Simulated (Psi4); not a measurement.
C$_{3}$H$_{11}$AlO, charge -1, doublet, at the geometry of the source list (a state made from the parent by changing its charge; the spin is typed, not shown lowest) (a gas-phase anion, which may not be bound at this level), with bond 16-14 at 1.6 times its length; HF/STO-3G (Psi4).

Here is a job for Psi4.
```
memory 2 GB

molecule {
-1 2
Al    0.10960000   -0.11830000   -0.09920000
C     1.11410000    1.39920000   -0.95560000
H     1.80290000    1.01080000   -1.71340000
H     1.74210000    1.95750000   -0.25210000
H     0.49810000    2.14440000   -1.47530000
C     1.07960000   -1.12560000    1.33950000
H     1.43320000   -0.50290000    2.17090000
H     1.97280000   -1.62070000    0.94490000
H     0.47390000   -1.92070000    1.78840000
C    -1.33550000   -1.05110000   -1.13940000
H    -1.96270000   -0.38920000   -1.75070000
H    -2.02020000   -1.64000000   -0.51910000
H    -0.89510000   -1.76390000   -1.84420000
O    -1.12560000    0.94590000    1.03830000
H    -2.07790000    0.97520000    0.91980000
H    -0.61952000    2.15134000    1.85270000
}

set {
  basis sto-3g
  reference uhf
  damping_percentage 50
}

energy('scf')
print_variables()
```

Question: What does Psi4 print? Leave out banner, timings and long lists.

Answer: 
```
   => Loading Basis Set <=

    Name: STO-3G
    Role: ORBITAL
    Keyword: BASIS

         ---------------------------------------------------------
                                   SCF
               by Justin Turney, Rob Parrish, Andy Simmonett
                          and Daniel G. A. Smith
                              UHF Reference
         ---------------------------------------------------------

  ==> Geometry <==

    Molecular point group: c1
    Full point group: C1

    Geometry (in Angstrom), charge = -1, multiplicity = 2:

       Center              X                  Y                   Z               Mass
    ------------   -----------------  -----------------  -----------------  -----------------
         AL           0.158432733449    -0.151750739076    -0.154581579682    26.981538530000
         C            1.162932733449     1.365749260924    -1.010981579682    12.000000000000
         H            1.851732733449     0.977349260924    -1.768781579682     1.007825032230
         H            1.790932733449     1.924049260924    -0.307481579682     1.007825032230
         H            0.546932733449     2.110949260924    -1.530681579682     1.007825032230
         C            1.128432733449    -1.159050739076     1.284118420318    12.000000000000
         H            1.482032733449    -0.536350739076     2.115518420318     1.007825032230
         H            2.021632733449    -1.654150739076     0.889518420318     1.007825032230
         H            0.522732733449    -1.954150739076     1.733018420318     1.007825032230
         C           -1.286667266551    -1.084550739076    -1.194781579682    12.000000000000
         H           -1.913867266551    -0.422650739076    -1.806081579682     1.007825032230
         H           -1.971367266551    -1.673450739076    -0.574481579682     1.007825032230
         H           -0.846267266551    -1.797350739076    -1.899581579682     1.007825032230
         O           -1.076767266551     0.912449260924     0.982918420318    15.994914619570
         H           -2.029067266551     0.941749260924     0.864418420318     1.007825032230
         H           -0.570687266551     2.117889260924     1.797318420318     1.007825032230

  Running in c1 symmetry.

  Rotational constants: A =      0.09507  B =      0.09187  C =      0.08312 [cm^-1]
  Rotational constants: A =   2850.24327  B =   2754.22034  C =   2491.95991 [MHz]
  Nuclear repulsion =  232.321526542647376

  Charge       = -1
  Multiplicity = 2
  Electrons    = 51
  Nalpha       = 26
  Nbeta        = 25

  ==> Algorithm <==

  SCF Algorithm Type is DF.
  DIIS enabled.
  MOM disabled.
  Fractional occupation disabled.
  Guess Type is SAD.
  Energy threshold   = 1.00e-06
  Density threshold  = 1.00e-06
  Integral threshold = 1.00e-12

  ==> Primary Basis <==

  Basis Set: STO-3G
    Blend: STO-3G
    Number of shells: 28
    Number of basis functions: 40
    Number of Cartesian functions: 40
    Spherical Harmonics?: true
    Max angular momentum: 1

   => Loading Basis Set <=

    Name: (STO-3G AUX)
    Role: JKFIT
    Keyword: DF_BASIS_SCF

  ==> Integral Setup <==

  SCF_SUBTYPE=INCORE selected. In-core MEM_DF algorithm will be used.
  Using in-core AOs.

  ==> MemDFJK: Density-Fitted J/K Matrices <==

    J tasked:                   Yes
    K tasked:                   Yes
    wK tasked:                   No
    Algorithm:                 Core
    Schwarz Cutoff:           1E-12
    Mask sparsity (%):       1.2500
    Fitting Condition:        1E-10

   => Auxiliary Basis Set <=

  Basis Set: (STO-3G AUX)
    Blend: DEF2-UNIVERSAL-JKFIT
    Number of shells: 204
    Number of basis functions: 628
    Number of Cartesian functions: 735
    Spherical Harmonics?: true
    Max angular momentum: 4

  Minimum eigenvalue in the overlap matrix is 2.3621279939E-01.
  Reciprocal condition number of the overlap matrix is 1.0365172923E-01.
    Using symmetric orthogonalization.

  ==> Pre-Iterations <==

  SCF Guess: Superposition of Atomic Densities via on-the-fly atomic UHF (no occupation information).

   -------------------------
    Irrep   Nso     Nmo
   -------------------------
     A         40      40
   -------------------------
    Total      40      40
   -------------------------

  ==> Iterations <==

                           Total Energy        Delta E     RMS |[F,P]|

   @DF-UHF iter SAD:  -426.11823581948124   -4.26118e+02   0.00000e+00
   @DF-UHF iter   1:  -431.19620093933798   -5.07797e+00   8.22364e-03 DIIS/ADIIS
   @DF-UHF iter   2:  -431.28023703591936   -8.40361e-02   1.76968e-03 DIIS/ADIIS/DAMP=50%
   @DF-UHF iter   3:  -431.20035214716802    7.98849e-02   1.08209e-03 DIIS/ADIIS/DAMP=50%
   @DF-UHF iter   4:  -431.23766572604848   -3.73136e-02   8.31006e-04 DIIS/ADIIS/DAMP=50%
   @DF-UHF iter   5:  -431.21613562106472    2.15301e-02   4.27178e-04 DIIS/ADIIS/DAMP=50%
   @DF-UHF iter   6:  -431.25724618344600   -4.11106e-02   1.19736e-04 DIIS/ADIIS/DAMP=50%
   @DF-UHF iter   7:  -431.28238419057493   -2.51380e-02   1.82513e-04 DIIS/ADIIS/DAMP=50%
   @DF-UHF iter   8:  -431.28706174712784   -4.67756e-03   1.90773e-04 DIIS/ADIIS/DAMP=50%
   @DF-UHF iter   9:  -431.28705638617777    5.36095e-06   1.64458e-04 DIIS/ADIIS/DAMP=50%
   @DF-UHF iter  10:  -431.28825810170849   -1.20172e-03   1.46886e-04 DIIS/ADIIS/DAMP=50%
   @DF-UHF iter  11:  -431.29015944743259   -1.90135e-03   1.27669e-04 DIIS/ADIIS/DAMP=50%
   @DF-UHF iter  12:  -431.29015972136142   -2.73929e-07   8.91377e-05 DIIS/DAMP=50%
   @DF-UHF iter  13:  -431.29003988524738    1.19836e-04   4.96557e-05 DIIS/DAMP=50%
   @DF-UHF iter  14:  -431.28755896139501    2.48092e-03   6.07835e-06 DIIS/DAMP=50%
   @DF-UHF iter  15:  -431.28538951817393    2.16944e-03   3.13504e-05 DIIS/DAMP=50%
   @DF-UHF iter  16:  -431.28551080182723   -1.21284e-04   3.06533e-05 DIIS/DAMP=50%
   @DF-UHF iter  17:  -431.28594266027869   -4.31858e-04   2.89004e-05 DIIS/DAMP=50%
[...]
   @DF-UHF iter  48:  -431.28350162318020    3.28679e-03   7.31637e-05 DIIS/DAMP=50%
   @DF-UHF iter  49:  -431.28570403866001   -2.20242e-03   4.42816e-05 DIIS/DAMP=50%
   @DF-UHF iter  50:  -431.28476703520204    9.37003e-04   5.00219e-05 DIIS/DAMP=50%
   @DF-UHF iter  51:  -431.28736566881162   -2.59863e-03   2.93139e-05 DIIS/DAMP=50%
   @DF-UHF iter  52:  -431.28205856645894    5.30710e-03   6.78547e-05 DIIS/DAMP=50%
   @DF-UHF iter  53:  -431.28651984104835   -4.46127e-03   1.84076e-05 DIIS/DAMP=50%
   @DF-UHF iter  54:  -431.28608235914294    4.37482e-04   2.77666e-05 DIIS/DAMP=50%
   @DF-UHF iter  55:  -431.28545339433413    6.28965e-04   3.34652e-05 DIIS/DAMP=50%
   @DF-UHF iter  56:  -431.28644436884781   -9.90975e-04   2.82784e-05 DIIS/DAMP=50%
   @DF-UHF iter  57:  -431.28845840224034   -2.01403e-03   2.44841e-05 DIIS/DAMP=50%
   @DF-UHF iter  58:  -431.28789383866155    5.64564e-04   4.86457e-05 DIIS/DAMP=50%
   @DF-UHF iter  59:  -431.28627824216039    1.61560e-03   7.38332e-05 DIIS/DAMP=50%
   @DF-UHF iter  60:  -431.28473435952236    1.54388e-03   8.57915e-05 DIIS/DAMP=50%
   @DF-UHF iter  61:  -431.28347017539403    1.26418e-03   8.45947e-05 DIIS/DAMP=50%
   @DF-UHF iter  62:  -431.28416902310988   -6.98848e-04   6.48722e-05 DIIS/DAMP=50%
   @DF-UHF iter  63:  -431.28283846124231    1.33056e-03   6.01051e-05 DIIS/DAMP=50%
   @DF-UHF iter  64:  -431.28975673489788   -6.91827e-03   8.52532e-06 DIIS/DAMP=50%
   @DF-UHF iter  65:  -431.28651578897131    3.24095e-03   5.19258e-05 DIIS/DAMP=50%
   @DF-UHF iter  66:  -431.28530550547663    1.21028e-03   6.45782e-05 DIIS/DAMP=50%
   @DF-UHF iter  67:  -431.28454730129454    7.58204e-04   6.58993e-05 DIIS/DAMP=50%
   @DF-UHF iter  68:  -431.28413279810991    4.14503e-04   5.95470e-05 DIIS/DAMP=50%
   @DF-UHF iter  69:  -431.28532771027511   -1.19491e-03   4.23100e-05 DIIS/DAMP=50%
   @DF-UHF iter  70:  -431.28540473389785   -7.70236e-05   3.99073e-05 DIIS/DAMP=50%
   @DF-UHF iter  71:  -431.28552131148456   -1.16578e-04   3.71677e-05 DIIS/DAMP=50%
   @DF-UHF iter  72:  -431.28567505519288   -1.53744e-04   3.53791e-05 DIIS/DAMP=50%
   @DF-UHF iter  73:  -431.28595735711878   -2.82302e-04   3.46050e-05 DIIS/DAMP=50%
   @DF-UHF iter  74:  -431.28564446789790    3.12889e-04   3.92217e-05 DIIS/DAMP=50%
   @DF-UHF iter  75:  -431.28562466044048    1.98075e-05   3.83263e-05 DIIS/DAMP=50%
   @DF-UHF iter  76:  -431.28634817417952   -7.23514e-04   3.93350e-05 DIIS/DAMP=50%
   @DF-UHF iter  77:  -431.28529506193411    1.05311e-03   4.48378e-05 DIIS/DAMP=50%
   @DF-UHF iter  78:  -431.28568207238294   -3.87010e-04   3.95328e-05 DIIS/DAMP=50%
   @DF-UHF iter  79:  -431.28577960512348   -9.75327e-05   4.03918e-05 DIIS/DAMP=50%
   @DF-UHF iter  80:  -431.28560391432597    1.75691e-04   4.18631e-05 DIIS/DAMP=50%
   @DF-UHF iter  81:  -431.28615214545005   -5.48231e-04   3.85075e-05 DIIS/DAMP=50%
   @DF-UHF iter  82:  -431.28592360227384    2.28543e-04   4.36579e-05 DIIS/DAMP=50%
   @DF-UHF iter  83:  -431.28569071127527    2.32891e-04   4.62465e-05 DIIS/DAMP=50%
   @DF-UHF iter  84:  -431.28604365608408   -3.52945e-04   4.37207e-05 DIIS/DAMP=50%
   @DF-UHF iter  85:  -431.28515281528644    8.90841e-04   5.36367e-05 DIIS/DAMP=50%
   @DF-UHF iter  86:  -431.28424813062259    9.04685e-04   5.37044e-05 DIIS/DAMP=50%
   @DF-UHF iter  87:  -431.28591513201582   -1.66700e-03   4.37751e-05 DIIS/DAMP=50%
   @DF-UHF iter  88:  -431.28514570106432    7.69431e-04   4.41058e-05 DIIS/DAMP=50%
   @DF-UHF iter  89:  -431.28649826256969   -1.35256e-03   3.50772e-05 DIIS/DAMP=50%
   @DF-UHF iter  90:  -431.28595361948271    5.44643e-04   4.32502e-05 DIIS/DAMP=50%
   @DF-UHF iter  91:  -431.28588257093907    7.10485e-05   4.49760e-05 DIIS/DAMP=50%
   @DF-UHF iter  92:  -431.28575585634127    1.26715e-04   4.55630e-05 DIIS/DAMP=50%
   @DF-UHF iter  93:  -431.28594887087246   -1.93015e-04   4.11145e-05 DIIS/DAMP=50%
   @DF-UHF iter  94:  -431.28544491368336    5.03957e-04   5.04121e-05 DIIS/DAMP=50%
   @DF-UHF iter  95:  -431.28501840293183    4.26511e-04   5.61780e-05 DIIS/DAMP=50%
   @DF-UHF iter  96:  -431.28528503202767   -2.66629e-04   4.21768e-05 DIIS/DAMP=50%
   @DF-UHF iter  97:  -431.28491875339722    3.66279e-04   4.16476e-05 DIIS/DAMP=50%
   @DF-UHF iter  98:  -431.28704051088113   -2.12176e-03   7.38851e-05 DIIS/DAMP=50%
   @DF-UHF iter  99:  -431.28801510758541   -9.74597e-04   5.19429e-05 DIIS/DAMP=50%
   @DF-UHF iter 100:  -431.28426564473023    3.74946e-03   8.31894e-05 DIIS/DAMP=50%

PsiException: Could not converge SCF iterations in 100 iterations.

  Failed to converge.

Traceback (most recent call last):
  File "psi4", line 375, in <module>
  File "<string>", line 38, in <module>
  File "site-packages/psi4/driver/driver.py", line 533, in energy
  File "site-packages/psi4/driver/procrouting/proc.py", line 2760, in run_scf
  File "site-packages/psi4/driver/procrouting/proc.py", line 2047, in scf_helper
  File "site-packages/psi4/driver/procrouting/scf_proc/scf_iterator.py", line 93, in scf_compute_energy
  File "site-packages/psi4/driver/procrouting/scf_proc/scf_iterator.py", line 86, in scf_compute_energy
  File "site-packages/psi4/driver/procrouting/scf_proc/scf_iterator.py", line 609, in scf_iterate

psi4.driver.p4util.exceptions.SCFConvergenceError: Could not converge SCF iterations in 100 iterations.

Printing out the relevant lines from the Psithon --> Python processed input file:
    """)
    core.IO.set_default_namespace("")
    core.set_global_option("BASIS", "sto-3g")
    core.set_global_option("REFERENCE", "uhf")
    core.set_global_option("DAMPING_PERCENTAGE", 50)
--> energy('scf')
    print_variables()

!-------------------------------------------------------!
!                                                       !
!  Could not converge SCF iterations in 100 iterations. !
!                                                       !
!-------------------------------------------------------!
```

Convergence was not reached.
